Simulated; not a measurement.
Species: Cm34+. Configuration: [Kr] 4d10 4f14 5s2. Method: scalar-relativistic Kohn-Sham, LDA (Slater exchange, VWN5 correlation), spin-polarised, spherical densities, finite nucleus; Fermi nuclear charge, rms radius 5.8153 fm; computed with a radial shooting solver on a logarithmic mesh with Libxc functionals.

Radial electron density D(r) = 4 pi r^2 rho(r):

| r (bohr) | D(r) (e/bohr) |
|---|---|
| 0.002148 | 65.96 |
| 0.002442 | 74.78 |
| 0.002775 | 84.10 |
| 0.003154 | 93.74 |
| 0.003585 | 103.4 |
| 0.004107 | 113.4 |
| 0.004668 | 122.1 |
| 0.005305 | 129.6 |
| 0.006029 | 135.4 |
| 0.006853 | 139.2 |
| 0.007788 | 140.5 |
| 0.008852 | 139.5 |
| 0.01006 | 136.3 |
| 0.01143 | 131.7 |
| 0.013 | 126.8 |
| 0.01477 | 123.2 |
| 0.01692 | 122.4 |
| 0.01923 | 126.2 |
| 0.02186 | 135.1 |
| 0.02484 | 148.3 |
| 0.02824 | 163.9 |
| 0.03209 | 178.5 |
| 0.03648 | 188.1 |
| 0.04146 | 189.8 |
| 0.04712 | 182.7 |
| 0.05355 | 169.7 |
| 0.06135 | 155.8 |
| 0.06973 | 149.5 |
| 0.07925 | 153.6 |
| 0.09007 | 166.1 |
| 0.1024 | 179.1 |
| 0.1164 | 182.7 |
| 0.1322 | 171.3 |
| 0.1503 | 148.7 |
| 0.1708 | 125.8 |
| 0.1942 | 114.2 |
| 0.2207 | 116.9 |
| 0.2528 | 126.4 |
| 0.2873 | 128.5 |
| 0.3266 | 116.3 |
| 0.3712 | 91.99 |
| 0.4218 | 63.85 |
| 0.4794 | 39.58 |
| 0.5449 | 22.42 |
| 0.6193 | 11.71 |
| 0.7039 | 5.516 |
| 0.8 | 2.222 |
| 0.9166 | 0.6642 |
| 1.042 | 0.1596 |
| 1.184 | 0.02747 |
| 1.346 | 0.003214 |
| 1.529 | 0.0002425 |

D(r) has 4 maxima, at r = 0.00785, 0.0398, 0.113, 0.276 bohr, and minima at 0.0163, 0.0709, 0.200 bohr, inside which lie 1.84, 10.81, 30.49 electrons.

Timing: the run behind this took 0.2 s (wall time) on one thread (processor not recorded).
